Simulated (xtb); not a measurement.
C6H5, doublet, geometry from GFN2-xTB, atoms displaced at random by about 0.06 Å a coordinate; xtb 6.7.1 with GFN2-xTB.

This input is right and runs as meant.

Here is a job for xtb.
```
$ xtb mol.xyz --gfn 2 --chrg 0 --uhf 1 --opt --json

# file mol.xyz
11

C      0.03335556     1.47354650     0.05427943
C      1.26152021     0.79970526     0.26019147
C      1.18176623    -0.66880463    -0.06862241
C     -0.12141630    -1.29508962    -0.03752564
C     -1.23571214    -0.55496068     0.06473872
C     -1.15800513     0.83103492     0.05502299
H      2.21049852     1.29736762     0.06658073
H      2.13891370    -1.07346215     0.05550608
H      0.09127435    -2.40056084    -0.01376141
H     -2.24376607    -1.15908208    -0.08293402
H     -2.16194513     1.34582948    -0.01966125
```

It converges to -15.27119 Eh.

Edit:
```diff
-$ xtb mol.xyz --gfn 2 --chrg 0 --uhf 1 --opt --json
+$ xtb mol.xyz --gfn 2 --chrg 0 --uhf 1 --opt --iterations 3 --json
```

What does the program do after this edit?

--iterations 3 is too few SCF cycles. The run doesn't converge: `-1- scf: Self consistent charge iterator did not converge`.

Edit:
```diff
-$ xtb mol.xyz --gfn 2 --chrg 0 --uhf 1 --opt --json
+$ xtb mol.xyz --gfn 3 --chrg 0 --uhf 1 --opt --json
```

What happens when this is run?

--gfn 3 names no method. The program accepts it and gives the same energy as the correct input, -15.27119 Eh, so here the slip does no harm.

Edit:
```diff
-$ xtb mol.xyz --gfn 2 --chrg 0 --uhf 1 --opt --json
+$ xtb mol.xyz --gfn 2 --chrg 0 --uhf 1 --opt --charge=0 --json
```

Predict the outcome of the edited job.

An option is misspelt. The program ignores the option; the run is otherwise unchanged.
